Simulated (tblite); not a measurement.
Record of a relaxation.

Compound: C4H4F3GaO2.
Numbering: `[F:1][C:2]1=[C:3]([CH:4]([F:5])[F:6])[O:7][GaH2-:8][O+:9]=[CH:10]1` (hydrogens: H11 on C4; H12, H13 on Ga8; H14 on C10)
Bond orders are those of one Lewis drawing.

Computed with GFN2-xTB (tblite), gas phase: L-BFGS steps from a force-field or distance-geometry start until the largest atomic force falls under 0.01 eV/Å. 5 of its 53 geometries are shown.

Step 0: E = -928.7226 eV, largest atomic force 4.545 eV/Å
```
atom  x, y, z in Å  |  force x, y, z in eV/Å
F1     -1.240    1.625    1.234    0.444  -0.132  -0.199
C2     -0.301    0.885    0.608    2.372   1.363   0.924
C3     -0.673   -0.193   -0.116    2.197  -2.393  -2.137
C4     -2.141   -0.519   -0.253   -0.665  -0.567   0.163
F5     -2.825    0.521   -0.824    0.371  -0.732   0.613
F6     -2.682   -0.791    1.000    0.361   0.470  -1.242
O7      0.221   -1.012   -0.800   -3.083   2.581   2.119
Ga8     2.036   -0.789   -0.636    1.414  -1.888  -1.090
O9      2.138    0.750    0.339   -1.968   1.438   1.063
C10     1.106    1.336    0.807   -0.648  -1.588  -1.076
H11    -2.269   -1.431   -0.882   -0.117   0.377   0.222
H12     2.658   -2.017    0.201   -0.261   0.524  -0.105
H13     2.705   -0.603   -2.077   -0.286   0.160   0.452
H14     1.268    2.239    1.376   -0.130   0.388   0.294
```

Step 13: E = -929.5069 eV, largest atomic force 0.054 eV/Å
```
atom  x, y, z in Å  |  force x, y, z in eV/Å
F1     -1.218    1.654    1.238   -0.023   0.028   0.008
C2     -0.267    0.914    0.636    0.020   0.024   0.007
C3     -0.637   -0.188   -0.123    0.054   0.001   0.002
C4     -2.126   -0.537   -0.256   -0.037  -0.013   0.003
F5     -2.807    0.493   -0.799   -0.006   0.001  -0.012
F6     -2.664   -0.771    0.959   -0.001  -0.009  -0.007
O7      0.187   -0.937   -0.731    0.017  -0.015   0.013
Ga8     2.155   -0.921   -0.711   -0.011   0.015   0.007
O9      2.064    0.749    0.328   -0.005  -0.031  -0.022
C10     1.056    1.330    0.803   -0.005   0.022   0.014
H11    -2.273   -1.428   -0.885    0.022  -0.011  -0.012
H12     2.638   -2.031    0.236   -0.003  -0.009  -0.024
H13     2.678   -0.569   -2.109   -0.026  -0.015   0.005
H14     1.214    2.242    1.393    0.004   0.012   0.019
```

Step 26: E = -929.5098 eV, largest atomic force 0.022 eV/Å
```
atom  x, y, z in Å  |  force x, y, z in eV/Å
F1     -1.223    1.680    1.227    0.020   0.006  -0.007
C2     -0.268    0.934    0.639   -0.006  -0.011  -0.007
C3     -0.633   -0.178   -0.109   -0.020  -0.006  -0.002
C4     -2.120   -0.540   -0.260    0.021   0.002  -0.004
F5     -2.808    0.480   -0.812    0.005  -0.010   0.006
F6     -2.672   -0.786    0.946   -0.002   0.003  -0.009
O7      0.194   -0.940   -0.697    0.002   0.006   0.006
Ga8     2.150   -0.922   -0.709    0.003   0.007   0.009
O9      2.061    0.751    0.336   -0.005  -0.015   0.010
C10     1.058    1.340    0.812    0.001  -0.014  -0.004
H11    -2.239   -1.433   -0.894   -0.007   0.010   0.009
H12     2.639   -2.051    0.210    0.005   0.010  -0.004
H13     2.637   -0.582   -2.122   -0.011   0.006  -0.001
H14     1.224    2.246    1.410   -0.005   0.005  -0.002
```

Step 39: E = -929.5106 eV, largest atomic force 0.019 eV/Å
```
atom  x, y, z in Å  |  force x, y, z in eV/Å
F1     -1.219    1.698    1.207   -0.003   0.005  -0.001
C2     -0.267    0.938    0.635   -0.003   0.001  -0.001
C3     -0.634   -0.180   -0.104    0.018  -0.001  -0.006
C4     -2.119   -0.542   -0.263   -0.005   0.006   0.007
F5     -2.804    0.478   -0.818   -0.006   0.007   0.000
F6     -2.676   -0.786    0.942   -0.009   0.005   0.006
O7      0.195   -0.949   -0.679    0.012  -0.014   0.001
Ga8     2.150   -0.921   -0.707    0.000  -0.005  -0.005
O9      2.064    0.733    0.361   -0.004   0.008  -0.003
C10     1.060    1.335    0.819   -0.008  -0.001  -0.001
H11    -2.238   -1.435   -0.895    0.007   0.004   0.003
H12     2.660   -2.048    0.201    0.008   0.001  -0.010
H13     2.602   -0.567   -2.129    0.002   0.000   0.013
H14     1.227    2.247    1.409   -0.009  -0.016  -0.004
```

Step 52: E = -929.5110 eV, largest atomic force 0.009 eV/Å
```
atom  x, y, z in Å  |  force x, y, z in eV/Å
F1     -1.222    1.708    1.187    0.001  -0.002  -0.002
C2     -0.269    0.939    0.628   -0.002  -0.003  -0.003
C3     -0.634   -0.185   -0.101   -0.005  -0.005   0.004
C4     -2.121   -0.539   -0.261   -0.002  -0.002  -0.002
F5     -2.799    0.482   -0.823   -0.001   0.000   0.002
F6     -2.681   -0.776    0.943   -0.004   0.007  -0.002
O7      0.195   -0.967   -0.660    0.006   0.006   0.004
Ga8     2.151   -0.923   -0.706    0.002   0.000  -0.003
O9      2.063    0.726    0.370    0.001   0.001   0.002
C10     1.058    1.331    0.821    0.000  -0.002   0.001
H11    -2.242   -1.434   -0.891    0.000  -0.004   0.001
H12     2.689   -2.051    0.184   -0.003   0.001  -0.002
H13     2.588   -0.552   -2.128    0.002   0.000   0.000
H14     1.223    2.240    1.414    0.004   0.003   0.001
```

Q: Summarise the path.

A: The energy falls by 76.07 kJ/mol from step 0 to step 52; nine tenths of that is first reached at step 3. It falls at every step. The largest force goes from 4.545 to 0.009 eV/Å. Among the bonds Ga8–O9 changes most, from 1.825 to 1.971 Å; the atoms move by 0.091 Å rms after alignment.

What follows is the cost of the whole relaxation. The run took 0.37 s wall on one thread of an Arm Neoverse V1, on a shared host.
